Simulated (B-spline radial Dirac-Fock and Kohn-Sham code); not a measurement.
Z = 97 (berkelium), transition energy 620 keV. Calculated with a radial B-spline solver, using a Dirac-Hartree-Slater potential of the neutral atom with a Latter tail (no hole, which puts coefficients of high multipoles low close above an edge), finite nucleus with surface currents. Subshells that would emit electrons below 1 keV are left out.

Question: A pure transition shows α(K) = 0.0239, L1/L2 = 0.931 and L1/L3 = 4.56. What is its multipolarity?
A. M4
B. M3
C. M1
D. M2
E. E3
F. E1
G. E2
H. E4

Answer: G. For comparison, α(K), L1/L2, L1/L3 are E1 0.00852, 5.02, 11.3; E3 0.0577, 0.511, 3.81; E4 0.125, 0.378, 3.28; M1 0.171, 6.94, 266; M2 0.379, 5.54, 35.0; M3 0.685, 4.13, 7.96; M4 1.23, 3.25, 3.32.
